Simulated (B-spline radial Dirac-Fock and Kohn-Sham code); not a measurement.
What relativity does to the binding energies of At⁶⁸⁺

System: the At⁶⁸⁺ ion in the configuration [Ne] 3s2 3p5.

Both columns are ΔSCF binding energies of the configuration average from a radial finite-basis atomic code: non-relativistic Hartree-Fock with a point nucleus, and Dirac-Fock with a finite nucleus and the Coulomb interaction alone, averaged over the two j levels with weights 2j+1.

```tsv
shell	Hartree-Fock (eV)	Dirac-Fock (eV)	shift (eV)	shift (%)
1s	91337.5	102075.9	+10738.38	+11.76
2s	20083.5	23140.8	+3057.23	+15.22
3s	8206.7	9144.8	+938.06	+11.43
3p	8007.3	8423.8	+416.53	+5.20
```

Relativity binds 1s, 2s, 3s, 3p more strongly, among those listed most of all 2s in relative terms.

Values without a named source are computed, but for edge energies of neutral atoms, which are taken from tables.
